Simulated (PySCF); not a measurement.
Choosing a molecule for a target property.

Each SMILES stands for a single optimised conformer of the isolated species, non-relativistic unless stated. Electronic properties by PySCF.

Dipoles, sizes and rotational constants follow the conformer. The torsions of the flexible species, by atom-mapped SMILES:
- `[OH:1][C:2]([F:3])([F:4])[F:5]`: H–O1–C2–F3 -60°
- `[CH:1]#[C:2][c:3]1[s:4][n:5][n:6][c:7]1[C:8]([F:9])([F:10])[F:11]`: N6–C7–C8–F9 -3°
- `[CH:1]#[C:2][c:3]1[n:4][n:5][c:6]([C:7]([F:8])([F:9])[F:10])[s:11]1`: N5–C6–C7–F8 0°
- `[CH2:1]=[CH:2]/[N:3]=[CH:4]\[C:5](=[O:6])[OH:7]`: C1–C2–N3–C4 -152°, N3–C4–C5–O6 4°, H–O7–C5–C4 180°
- `[CH3:1][O:2][CH2:3][CH2:4][CH2:5][Cl:6]`: C1–O2–C3–C4 177°, O2–C3–C4–C5 -66°, C3–C4–C5–Cl6 -69°

The conformers of `N#C[C@H]1CCN([SiH3])C1` and `CN(CCN)[SiH2]S` aren't listed.

(1) Wanted: lowest singlet excitation between 3.3 eV and 3.7 eV (TDDFT B3LYP/def2-SVPD) and electronic spatial extent ⟨r²⟩ about the centre of nuclear charge above 600 bohr² (B3LYP/def2-SVPD), at GFN2-xTB geometries. Which candidate meets both?
A. `OC(F)(F)F`
B. `C#Cc1snnc1C(F)(F)F`
C. `C#Cc1nnc(C(F)(F)F)s1`
D. `C(CCl)COC`
E. `C=C/N=C\C(=O)O`

(2) Wanted: HOMO energy between -7.9 eV and -7 eV (B3LYP/def2-SVPD) and lowest triplet excitation (Tamm–Dancoff) below 5.2 eV (TDA B3LYP/def2-SVPD), at GFN2-xTB geometries. Which candidate meets both?
A. `OC(F)(F)F`
B. `C#CC1=C(C(F)(F)F)N=NS1`
C. `C=C/N=C\C(=O)O`
D. `CN(CCN)[SiH2]S`
E. `COCCCCl`
F. `C#Cc1nnc(C(F)(F)F)s1`
G. `N#C[C@H]1CCN([SiH3])C1`

(3) Wanted: smallest rotational constant below 0.56 GHz (GFN2-xTB) and HOMO–LUMO gap below 9 eV (B3LYP/def2-SVPD), at GFN2-xTB geometries. Which candidate meets both?
A. `C#Cc1snnc1C(F)(F)F`
B. `C(CCl)COC`
C. `C#Cc1nnc(C(F)(F)F)s1`
D. `OC(F)(F)F`
E. `C=C/N=C\C(=O)O`

(4) Wanted: static isotropic polarisability above 71 au (B3LYP/def2-SVPD) and dipole moment above 1.5 D (B3LYP/def2-SVPD), at GFN2-xTB geometries. Which candidate meets both?
A. `C#Cc1snnc1C(F)(F)F`
B. `COCCCCl`
C. `OC(F)(F)F`
D. `C=C/N=C\C(=O)O`

Answers

(1) B. Computed values:
```csv
species,lowest singlet excitation,electronic spatial extent ⟨r²⟩ about the centre of nuclear charge
C=C/N=C\C(=O)O,3.14 eV,860 bohr²
C#Cc1snnc1C(F)(F)F,3.51 eV,1709 bohr²
C#Cc1nnc(C(F)(F)F)s1,3.80 eV,2024 bohr²
C(CCl)COC,6.81 eV,994 bohr²
OC(F)(F)F,8.89 eV,293 bohr²
```

(2) B. Computed values:
| species | HOMO energy | lowest triplet excitation (Tamm–Dancoff) |
| --- | --- | --- |
| OC(F)(F)F | -10.58 eV | 8.53 eV |
| C#Cc1nnc(C(F)(F)F)s1 | -8.00 eV | 3.30 eV |
| C#CC1=C(C(F)(F)F)N=NS1 | -7.78 eV | 3.03 eV |
| COCCCCl | -7.36 eV | 6.61 eV |
| C=C/N=C\C(=O)O | -6.87 eV | 2.31 eV |
| N#C[C@H]1CCN([SiH3])C1 | -6.63 eV | 5.25 eV |
| CN(CCN)[SiH2]S | -6.04 eV | 5.09 eV |

(3) C. Computed values:
```
             species  smallest rotational constant  HOMO–LUMO gap
C#Cc1nnc(C(F)(F)F)s1                     0.505 GHz        5.04 eV
  C#Cc1snnc1C(F)(F)F                     0.609 GHz        4.72 eV
           C(CCl)COC                     1.208 GHz        7.78 eV
      C=C/N=C\C(=O)O                     1.308 GHz        4.17 eV
           OC(F)(F)F                     5.636 GHz       10.22 eV
```

(4) A. Computed values:
```csv
species,static isotropic polarisability,dipole moment
OC(F)(F)F,22.6 au,2.17 D
COCCCCl,70.1 au,1.80 D
C=C/N=C\C(=O)O,72.0 au,1.10 D
C#Cc1snnc1C(F)(F)F,92.9 au,4.10 D
```

Time and hardware: 7 timed runs behind this (TDDFT B3LYP/def2-SVPD; inputs of 6 to 19 atoms) took 7.6 s to 3.2 min of wall time each (median 50 s), on one thread of Intel Xeon Platinum 8488C or Intel Xeon at 2.5 GHz (where recorded). Some hosts were shared, so the times are rough.
